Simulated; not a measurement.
The numbers below are computed, except where a source is named.
Correlation energies from several functionals, in hartree. Species: Rg [Rn] 5f14 6d10 7s1; Mn [Ar] 3d5 4s2; W38+ [Kr]; Tl3+ [Xe] 4f14 5d10; S+ [Ne] 3s2 3p3. Code: a radial shooting solver on a logarithmic mesh with Libxc functionals. Model: non-relativistic Kohn-Sham, r2SCAN, spin-polarised, spherical densities, point nucleus; meta-GGA in the generalised Kohn-Sham scheme. Every spin shell is full or empty, so the densities are truly spherical. Functionals are evaluated on that one density, not self-consistently.

| functional | Rg | Mn | W38+ | Tl3+ | S+ |
|---|---|---|---|---|---|
| PW92 | -12.087 | -2.0520 | -4.3771 | -8.3088 | -1.1570 |
| VWN5 | -12.133 | -2.0620 | -4.3927 | -8.3429 | -1.1630 |
| PZ | -12.104 | -2.0411 | -4.3886 | -8.3156 | -1.1515 |
| Wigner | -6.0202 | -1.2113 | -1.9958 | -4.2513 | -0.69827 |
| Chachiyo | -11.968 | -2.0116 | -4.3449 | -8.2200 | -1.1336 |
| PBE | -7.3524 | -1.0429 | -2.0972 | -4.8980 | -0.54225 |
| PBEsol | -8.1644 | -1.2051 | -2.4120 | -5.4730 | -0.63620 |
| LYP | -6.1978 | -1.0837 | -2.0153 | -4.3066 | -0.58827 |
| P86 | -8.2142 | -1.1918 | -2.6043 | -5.4920 | -0.61574 |
| PW91 | -7.8515 | -1.1381 | -2.3630 | -5.2542 | -0.59710 |
| AM05 | -11.470 | -1.8797 | -4.0742 | -7.8371 | -1.0484 |
| OP (B88) | -6.1179 | -1.0363 | -1.9993 | -4.2404 | -0.56365 |
| SCAN | -7.3974 | -1.0570 | -2.1106 | -4.9018 | -0.53891 |
| B95 | -9.1883 | -1.2334 | -2.9582 | -6.0855 | -0.63040 |
| Tao-Mo | -7.2239 | -0.98309 | -2.0278 | -4.7903 | -0.49595 |

Time and hardware: 5 timed runs behind this took 0.2 to 0.57 s of wall time each (median 0.27 s), on one thread (processor not recorded).
